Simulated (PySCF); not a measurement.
## Yb(II) with different ligands

Computed with PySCF 2.14.0, PBE0, def2-SVP on the ligands, density fitting, scalar-relativistic core potentials, no spin-orbit coupling, vacuum. The metal has lcecp-0-SVP with ECP60. Each complex is relaxed within the symmetry of a template of the same shape. Distances are means of the shortest metal–ligand contacts, charges and spins Mulliken's; removal energies are rigid, with the ligand's formal charge and no counterpoise, so too large; for an anion taken off a cation in vacuum most of it is the attraction of opposite charges, and multiply charged cations can part far more cheaply with an electron moved from ligand to metal. lcecp potentials hold a fixed number of 4f electrons in the core, out of states, spins and gaps. Ligands: NCS thiocyanate bound by N.

```
  complex  point group  M–first ligand (Å)  charge on M (e)  dipole (D)  removal of one first-named ligand (eV)  strongest infrared band, degenerate modes summed (cm⁻¹)  unstable modes (below −25 cm⁻¹)
 Yb(NCS)2          C2v               2.295             1.10        1.26                                    7.13                                                     2105                                0
     YbI2          D∞h               2.936             0.73        0.09                                    6.81                                                      179                                0
  Yb(OH)2          C2v               2.117             0.88        2.35                                   10.12                                                        –                                0
 Yb(CH3)2          C2v               2.498             0.73        5.56                                    8.28                                                      410                                0
Yb(OCH3)2          C2v               2.129             0.97        2.81                                    8.96                                                     1233                                0
  Yb(SH)2           C2               2.688             0.65        4.26                                    7.92                                                      274                                0
```

A further member has point group D3d, M–first ligand (Å) 2.365, charge on M (e) 0.63, dipole (D) 0.03, removal of one first-named ligand (eV) 7.42, strongest infrared band, degenerate modes summed (cm⁻¹) 2264, unstable modes (below −25 cm⁻¹) 0. Which complex is it?

Yb(BH4)2. This is one of several that fit.

One start shape was tried for each, so a minimum needn't be the lowest isomer.

Cost: 28 timed runs behind this (inputs of 3 to 11 atoms) took 0.5 s to 2.9 min of wall time each (median 25 s), on 2 threads of various Arm Neoverse and Intel Xeon processors. The hosts were shared with other jobs.
